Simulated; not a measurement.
Results of a calculation; reference values are marked as such.
Problem. All-electron atom: U in [Rn] 5f4 6d1 7s1 (not the ground configuration). Level of theory: Dirac Kohn-Sham, PBE, spin-unpolarised, spherical densities, point nucleus; open shells fill j = l - 1/2 first (a radial shooting solver on a logarithmic mesh with Libxc functionals). Some entries of the table are withheld. Estimate them.

orbital,occ.,eigenvalue (hartree),<1/r> (bohr^-1),<r^2> (bohr^2)
1s1/2,2,-4256.702,123.1,0.0002613
2s1/2,2,-794.7891,31.09,0.003852
2p1/2,2,-766.1576,(1),0.002656
2p3/2,4,-625.4114,(2),0.003822
3s1/2,2,-200.4709,11.30,0.02492
3p1/2,2,-187.5072,11.19,(3)
3p3/2,4,-155.0760,9.030,(4)
3d3/2,4,-134.6433,8.933,0.02141
3d5/2,6,-128.0679,8.498,0.02304
4s1/2,2,-50.94057,4.841,0.1157
4p1/2,2,-45.10887,4.725,0.1155
4p3/2,4,-36.65496,3.983,0.1430
4d3/2,4,-27.39570,3.802,0.1425
4d5/2,6,-25.84201,3.649,0.1513
4f5/2,6,-13.67625,3.382,0.1453
4f7/2,8,-13.27160,3.324,0.1497
5s1/2,2,-11.16907,2.144,0.4988
5p1/2,2,-8.91144,2.030,0.5431
5p3/2,4,-6.91720,1.755,0.6739
5d3/2,4,(5),1.530,0.8609
5d5/2,6,(6),1.472,0.9185
6s1/2,2,-1.62492,0.8933,2.483
6p1/2,2,-0.98793,0.7834,3.180
6p3/2,4,-0.67909,0.6650,4.248
7s1/2,1,-0.13027,0.2889,21.41
6d3/2,1,-0.05329,0.3605,17.07
6d5/2,0,-0.04067,0.3292,20.88
5f5/2,4,-0.01146,0.8514,4.251

Solution. 
(1) 2p1/2 <1/r> (bohr^-1): 30.97
(2) 2p3/2 <1/r> (bohr^-1): 22.79
(3) 3p1/2 <r^2> (bohr^2): 0.02240
(4) 3p3/2 <r^2> (bohr^2): 0.02853
(5) 5d3/2 eigenvalue (hartree): -3.62603
(6) 5d5/2 eigenvalue (hartree): -3.33169

Run time: the run behind this took 0.33 s on one thread (processor not recorded).
